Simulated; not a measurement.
Ionisation ladder of hassium, from Hs I to Hs XVII. Each ion is in the ground configuration listed by NIST, and IE = E(next ion) - E(this ion). All-electron calculation, non-relativistic Kohn-Sham, TPSS, spin-polarised, spherical densities, point nucleus; open shells are filled with parallel spins first (spin-orbit coupling, left out, can overturn this in heavy ions); meta-GGA in the generalised Kohn-Sham scheme; relativity is left out, which matters for an element this heavy. Program: a radial shooting solver on a logarithmic mesh with Libxc functionals.

species      configuration  IE, Delta-SCF (eV)  -e(HOMO) (eV)     HOMO  <r> HOMO (bohr)  IE, NIST (eV)       kind  error (eV)
Hs I     [Rn] 5f14 6d6 7s2              11.242          3.988  7s down             3.80            7.6  semi-emp.      +3.642
Hs II    [Rn] 5f14 6d5 7s2              13.436         10.650  7s down             3.36           18.2  semi-emp.      -4.764
Hs III   [Rn] 5f14 6d5 7s1              32.443         18.742    7s up             3.02           29.3  semi-emp.      +3.143
Hs IV    [Rn] 5f14 6d4 7s1              30.865         27.319    7s up             2.83           37.7  semi-emp.      -6.835
Hs V         [Rn] 5f14 6d4              53.416         47.226    6d up             1.71           51.2  semi-emp.      +2.216
Hs VI        [Rn] 5f14 6d3              66.151         59.699    6d up             1.66           64.0  semi-emp.      +2.151
Hs VII       [Rn] 5f14 6d2              79.355         72.681    6d up             1.61           78.1  semi-emp.      +1.255
Hs VIII      [Rn] 5f14 6d1              92.960         86.096    6d up             1.57           91.7  semi-emp.      +1.260
Hs IX            [Rn] 5f14              176.69         139.57       6p             1.31            160     theory       +16.8
Hs X             [Rn] 5f13              201.75         158.70  6p down             1.28            174     theory       +27.9
Hs XI            [Rn] 5f12              227.55         178.40  6p down             1.25            206     theory       +21.4
Hs XII           [Rn] 5f11              254.03         198.64  6p down             1.23            227     theory       +27.0
Hs XIII          [Rn] 5f10              281.18         219.40  6p down             1.20            258     theory       +23.2
Hs XIV            [Rn] 5f9              308.94         240.67  6p down             1.18            285     theory       +23.9
Hs XV             [Rn] 5f8              337.28         262.43  6p down             1.16            314     theory       +23.3
Hs XVI            [Rn] 5f7              373.91         284.66  6p down             1.14            351     theory       +22.9
Hs XVII           [Rn] 5f6              403.94         307.76  6p down             1.12            371     theory       +32.9

Reference values: NIST Atomic Spectra Database (exp. = measured, semi-emp. = semi-empirical, theory = theoretical value adopted there). The ionisation energy per charge of the ion left behind rises most, in proportion, at Hs IX ([Rn] 5f14), from 11.620 to 19.632 eV. Against the entries that are not theoretical the mean signed error is +3.1 % and the largest +47.9 %. Relativity is left out here, which matters for elements this heavy. Open shells are spherical and high-spin; term and fine-structure splittings are not resolved. Where the value falls from one ion to the next, the NIST configurations are not the lowest of this model.

Cost: 18 timed runs behind this needed 0.25 to 0.33 s of wall time each (median 0.27 s), on one thread (processor not recorded).
